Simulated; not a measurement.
A made-up structure of CH₃BSSi, singlet:

```
7
angstrom
B -1.8640 0.2255 -1.0113
C -0.8226 0.1400 -0.1630
Si 0.4460 0.0454 0.9211
S 2.4390 -0.4201 0.4671
H -2.7735 0.3005 -1.7507
H 0.4000 0.2690 2.3817
H -1.6448 -0.0039 0.0941
```

It is relaxed with PBE-D4/def2-SVP and then PBE0-D4/def2-TZVP. Atoms count as bonded within 1.22 times the sum of their covalent radii (H–H: 0.88 Å). The end point is not checked to be a true minimum.

Does its bonding change? (Judge from chemistry; the calculation decides.)

The calculation gives: Yes. Formed: B1–Si3, B1–S4; broken: B1–H7.

Where it ends: The first stage lowers the energy by 4.54 eV in 23 steps. It ends as CH₃BSSi ([CH]1[BH]2[S][SiH]12):
B1  (-0.819, -0.023, -0.896)
C2  (-1.454, 0.071, 0.459)
Si3  (0.153, -0.008, 1.050)
S4  (1.040, -0.583, -0.725)
H5  (-1.205, 0.278, -1.983)
H6  (0.897, 0.427, 2.263)
H7  (-2.433, 0.395, 0.772)
(Å)

Labels in which every atom is bracketed show which atoms are joined, not bond orders.

For scale, one of the runs: PBE0-D4/def2-TZVP relaxation, 154 basis functions, launched by `dft run in.yaml --threads 2 --pin off --events-out ev --progress --plain --max-ram 4352MiB`. Hardware: 2 CPU threads of an Arm Neoverse V1, shared host. Wall time about 54 s.
